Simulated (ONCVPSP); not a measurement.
## Pseudopotential generation for In: ONCV, PBE, fully relativistic.

In, optimised norm-conserving Vanderbilt (ONCV), made with ONCVPSP 4.0.1 (PBE, fully relativistic). Core [Ar] 3d10, reference 4s2 4p6 4d10 5s1 5p2. Waves: 4s+5s: rc 1.15 bohr, ncon 5, nbas 8, qcut 13.9 1/bohr, 2 projectors; 4p+5p: rc 1.75 bohr, ncon 5, nbas 9, qcut 9.6 1/bohr, 2 projectors; 4d: rc 1.30 bohr, ncon 4, nbas 9, qcut 10.5 1/bohr, 3 projectors, debl 1.8 Ha. Local part: polynomial inside 0.75 bohr (lpopt 1, dvloc0 6 Ha). Core correction: Teter function, fcfact 2.25, rcfact 1.55.

Open shells are filled in proportion to 2j + 1.

All-electron outer shells of the reference configuration (PBE, scalar-relativistic, ld1.x):

```
shell  level (eV)  outermost node (bohr)  outermost maximum (bohr)
   3p     -650.80                   0.14                      0.31
   3d     -434.37                      –                      0.26
   4s     -121.34                   0.41                      0.77
   4p      -79.81                   0.42                      0.82
   4d      -20.24                   0.40                      0.94
   5s       -9.20                   1.02                      2.13
   5p       -3.22                   1.14                      2.78
```

Task: Is a potential produced?

Result: No. ONCVPSP 4.0.1 stopped with "ERROR pspot: first pseudo wave function has node, program will stop": the optimised pseudo-wave of the first projector has a node, so the radial equation cannot be inverted for a potential. It happened in the s channel.

Run time: the ONCVPSP run behind this lasted 0.14 s of wall time on one thread (processor not recorded).
